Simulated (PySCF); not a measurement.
A species of formula C6H8F4 has this rotational fingerprint, computed with PySCF 2.14.0, PBE0-D3(BJ)/def2-SVP geometry optimisation, gas phase:

- Rotational constants: A = 2025, B = 940.0, C = 794.5 MHz
- Dipole components: |μa| = 1.35 D, |μb| = 1.06 D, |μc| = 1.04 D
- Inertial defect: -151.09 u·Å²
- κ: -0.76

Question: Which structure is it? (One computed conformer of each.)
A. `[CH3:1]/[CH:2]=[C:3](/[CH2:4][F:5])[CH2:6][C:7]([F:8])([F:9])[F:10]` with C2–C3–C4–F5 128°, C2–C3–C6–C7 90°
B. `[F:1][CH:2]([F:3])[C@H:4]1[C@H:5]([F:6])[CH2:7][CH2:8][C@@H:9]1[F:10]` with F1–C2–C4–C5 179°, C2–C4–C5–F6 -100°, C4–C5–C7–C8 -35°, C5–C7–C8–C9 44°, C7–C8–C9–F10 81°
C. `[F:1][CH2:2]/[CH:3]=[CH:4]/[CH2:5][CH2:6][C:7]([F:8])([F:9])[F:10]` with F1–C2–C3–C4 1°, C3–C4–C5–C6 119°, C4–C5–C6–C7 179°
D. `[F:1][CH2:2][C@@H:3]1[CH2:4][CH2:5][C@H:6]1[C:7]([F:8])([F:9])[F:10]` with F1–C2–C3–C4 51°, C2–C3–C4–C5 -139°, C3–C4–C5–C6 18°, C4–C5–C6–C7 -139°, C2–C3–C6–C5 140°
E. `[F:1][CH:2]([F:3])[C@@H:4]1[C@H:5]([F:6])[CH2:7][CH2:8][C@@H:9]1[F:10]` with F1–C2–C4–C5 -61°, C2–C4–C5–F6 -46°, C4–C5–C7–C8 22°, C5–C7–C8–C9 1°, C7–C8–C9–F10 93°

Answer: D. It is FC[C@@H]1CC[C@H]1C(F)(F)F, an asymmetric top, point group C1. The candidates at the same level (rigid rotor, commonest isotopes):

```csv
SMILES,A (MHz),B (MHz),C (MHz),μa (D),μb (D),μc (D),Δ (u·Å²),point group,rotor
FC(F)[C@H]1[C@H](F)CC[C@@H]1F,1567,1123,894.3,0.49,0.59,1.41,-207.38,C1,asymmetric top
FC(F)[C@@H]1[C@H](F)CC[C@@H]1F,1920,1100,893.0,2.30,0.00,2.49,-156.59,Cs,asymmetric top
FC[C@@H]1CC[C@H]1C(F)(F)F,2025,940.0,794.5,1.35,1.06,1.04,-151.09,C1,asymmetric top
FC/C=C/CCC(F)(F)F,3600,412.9,405.1,1.85,1.08,0.55,-116.62,C1,near-prolate asymmetric top
C/C=C(/CF)CC(F)(F)F,1489,1056,726.9,1.21,1.96,0.10,-122.64,C1,asymmetric top
```

`FC/C=C/CCC(F)(F)F` has A 78 % too high; `FC(F)[C@H]1[C@H](F)CC[C@@H]1F` has A 23 % too low; `C/C=C(/CF)CC(F)(F)F` has A 26 % too low; `FC(F)[C@@H]1[C@H](F)CC[C@@H]1F` has B 17 % too high. No structure here is proved a minimum.

Run times: 5 timed runs behind this (PBE0-D3(BJ)/def2-SVP geometry optimisation; inputs of 18 atoms) needed 1.9 to 5.5 min of wall time each (median 4 min), on one thread of Arm Neoverse N1 or Intel Xeon 6975P-C. The hosts were shared, so the times are rough.
